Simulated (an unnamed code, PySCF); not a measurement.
Gas-phase reaction in SMILES: [CH3][Sn]([OH])([OH])[OH] -> [CH3][Sn]([OH])[OH] + [OH] (HO) (the O-Sn bond at the site shown breaks; other sites are not compared here)
Each molecule is optimised on its own at B3LYP-D3(BJ)/def2-TZVP (unnamed code), one conformer each, not searched for the lowest. Frequencies are from the unnamed code or PySCF.
Geometry of the first species:
SMILES: [CH3][Sn]([OH])([OH])[OH]
```xyz
11

C      2.1277    -0.2690    -0.1885
Sn     0.0250    -0.0032    -0.0022
O     -0.9810    -0.9209    -1.4323
O     -0.5051     1.8974    -0.0825
O     -0.6754    -0.7032     1.7063
H      2.3847    -0.2986    -1.2448
H      2.6303     0.5648     0.2961
H      2.4062    -1.2044     0.2912
H     -1.6947    -1.4630    -1.0779
H     -1.2189     2.0445    -0.7130
H     -1.2304    -0.0576     2.1580
```
Charge 0, spin multiplicity 1.

Quantity: bond dissociation energy (enthalpy at 298 K, with B3LYP-D3(BJ) rigid-rotor harmonic-oscillator terms), in kcal/mol. Correlated levels leave the core frozen unless marked. UHF or UKS for open shells. No spin-orbit coupling. Frozen are the shells of the preceding noble gas and the d and f shells that filled before the atom's block. In def2 rows, elements after Kr have scalar-relativistic effective core potentials. STO-3G rows are all-electron and non-relativistic. CBS(X,Y): correlation extrapolated as X^-3; Hartree-Fock from the larger set. [CCSD(T)-MP2]/basis is that difference in the basis named.

```tsv
level	program	bond dissociation energy (kcal/mol)
BLYP-D4/def2-TZVPD	unnamed code + dftd4	83.8
BLYP/def2-TZVPD	unnamed code	81.7
B3LYP/def2-TZVPD	unnamed code	83.8
PBE0/STO-3G	unnamed code	89.7
PBE0-D3(BJ)/def2-TZVPD	unnamed code + dftd3	___
r2SCAN0-D4/def2-TZVPD	unnamed code + dftd4	85.3
CAM-B3LYP-D4/def2-TZVPD	unnamed code + dftd4	89.7
wB97X-V/def2-TZVPD	unnamed code	___
B2PLYP-D4/def2-TZVPD	unnamed code + dftd4	90.7
B2PLYP/def2-TZVPD	unnamed code	90.0
SCS-MP2/def2-SVP	unnamed code	93.3
RI-MP2/CBS(def2-TZVPP,def2-QZVPP)+[CCSD(T)-MP2]/def2-TZVPP	unnamed code	___
```

Question: Some entries are withheld; supply them.

Answer: 
- PBE0-D3(BJ)/def2-TZVPD, bond dissociation energy (kcal/mol): 88.1
- wB97X-V/def2-TZVPD, bond dissociation energy (kcal/mol): 93.1
- RI-MP2/CBS(def2-TZVPP,def2-QZVPP)+[CCSD(T)-MP2]/def2-TZVPP, bond dissociation energy (kcal/mol): 97.6
